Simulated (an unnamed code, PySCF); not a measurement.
Gas-phase reaction R1 → P1, each structure at its B3LYP-D3(BJ)/def2-TZVP stationary point, reached from a drawn start; harmonic modes at that level show minima.
P1, C6H6 (SMILES C#CCC=C=C) (charge 0, multiplicity 1):
| atom | x (Å) | y (Å) | z (Å) |
|---|---|---|---|
| C | 2.6599 | 0.5357 | 0.3177 |
| C | 1.5176 | 0.1468 | -0.1678 |
| C | 0.3709 | -0.2417 | -0.6415 |
| C | -0.7545 | -0.7841 | 0.2178 |
| C | -1.9935 | -0.0319 | 0.0507 |
| C | -3.0038 | 0.5959 | -0.1047 |
| H | 2.8216 | 1.5634 | 0.6236 |
| H | 3.4908 | -0.1521 | 0.4291 |
| H | 0.1810 | -0.1800 | -1.7085 |
| H | -0.4518 | -0.7719 | 1.2666 |
| H | -0.9386 | -1.8311 | -0.0466 |
| H | -3.8995 | 1.1511 | -0.2365 |
R1, C6H6 (SMILES c1ccccc1) (charge 0, multiplicity 1):
```xyz
12

C     -0.795     1.140     0.033
C     -1.384    -0.116    -0.058
C     -0.590    -1.256    -0.091
C      0.795    -1.140    -0.033
C      1.384     0.116     0.058
C      0.590     1.256     0.091
H     -1.414     2.028     0.059
H     -2.462    -0.206    -0.103
H     -1.049    -2.234    -0.162
H      1.414    -2.028    -0.059
H      2.462     0.206     0.103
H      1.049     2.234     0.162
```

P less R. No zero-point or thermal terms. One arrangement of each flexible species, with no search for the lowest.

Correlated levels freeze the cores.

Codes used: the unnamed code with Gaussian orbitals; PySCF for the D3/D4 terms. No computed number here is a measurement.

```tsv
level	reaction energy (kcal/mol)
PBE/def2-TZVPP	85.19
revPBE-D3(BJ)/def2-TZVPP	85.52
B3LYP/def2-TZVPP	82.17
B3LYP-D3(BJ)/def2-TZVPP	84.62
PBE0-D4/def2-TZVPP	90.39
CAM-B3LYP-D4/def2-TZVPP	85.20
wB97M-V/def2-TZVPP	…
SCS-MP2/cc-pVQZ	…
CCSD/cc-pVDZ	…
```

Problem. What belongs in the gaps?

Solution. 
- wB97M-V/def2-TZVPP, reaction energy (kcal/mol): 84.25
- SCS-MP2/cc-pVQZ, reaction energy (kcal/mol): 83.14
- CCSD/cc-pVDZ, reaction energy (kcal/mol): 84.34
